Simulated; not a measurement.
Stepwise reaction of `[CH3][W]([CH3])(=[NH])=[NH]` with hydrogen fluoride, as a gas-phase model of exchange steps in deposition or etching. ΔE in kJ/mol; ΔG adds harmonic PBE0-D4 terms to CCSD(T)/CBS, at 1 bar.

Gas-phase electronic energies from the program, PBE0-D4/def2-TZVP geometries. CBS: MP2 limit from def2 TZ/QZ plus the TZ coupled-cluster correction, frozen cores. This one scheme is used for every species. DFT in def2-TZVPP. B3LYP here is the variant with VWN-RPA as its local correlation; programs differ in this. Elements past krypton have def2 core potentials. For W outer-core shells are correlated without core-valence functions, which leaves a few kJ/mol of doubt a bond. One conformer a species, not always the lowest.

| step | reaction | PBE-D4 | B3LYP-D4 | ωB97M-V | CCSD(T)/CBS | ΔG(600 K) |
| --- | --- | --- | --- | --- | --- | --- |
| 1 | `[CH3][W]([CH3])(=[NH])=[NH]` + H–F → `[CH3][W](=[NH])(=[NH])[F]` + CH₄ | -159.7 | -165.4 | -162.1 | -148.9 | -139.2 |

(1) Give the row of step 2, `[CH3][W](=[NH])(=[NH])[F]` + H–F → `[NH]=[W](=[NH])([F])[F]` + CH₄. (Estimate.)

(2) By hand: ΔE of the 2 steps together at CCSD(T)/CBS.

Results:

(1) The program gave:
```
step                                                             reaction  PBE-D4  B3LYP-D4  ωB97M-V  CCSD(T)/CBS  ΔG(600 K)
   2  `[CH3][W](=[NH])(=[NH])[F]` + H–F → `[NH]=[W](=[NH])([F])[F]` + CH₄  -135.0    -138.9   -134.1       -118.7     -106.9
```

(2) (-148.9) + (-118.7) = -267.6 kJ/mol, or -133.8 kJ/mol a step.

In ΔE each step is higher than the one before. All are downhill at CCSD(T)/CBS. ΔG lies between -139.2 and -106.9 kJ/mol a step. PBE-D4 differs from CCSD(T)/CBS by -16.3 to -10.8 kJ/mol a step. Only this route is followed, and other bonds may react first. Isolated molecules leave out the surface, adducts and barriers. Largest T1 diagnostic: 0.020.

Wall times of runs on species here (2 to 13 atoms): PBE-D4/def2-TZVPP single point (5 runs), 0.2 to 4.1 s each; PBE0-D4/def2-TZVPP single point (5 runs), 0.15 to 4.4 s each; B97M-V/def2-TZVPP single point (5 runs), 0.45 to 15 s each; wB97M-V/def2-TZVPP single point (5 runs), 0.55 to 18 s each; PBE0-D4/def2-TZVP vibrational analysis (5 runs), 1.2 s to 4.2 min each; CCSD(T)/def2-TZVPP single point (5 runs), 0.25 s to 27 min each. They ran on 2 to 4 threads of Arm Neoverse V1 or Arm Neoverse V2 (where recorded). Some hosts were shared, and the program was a development build.
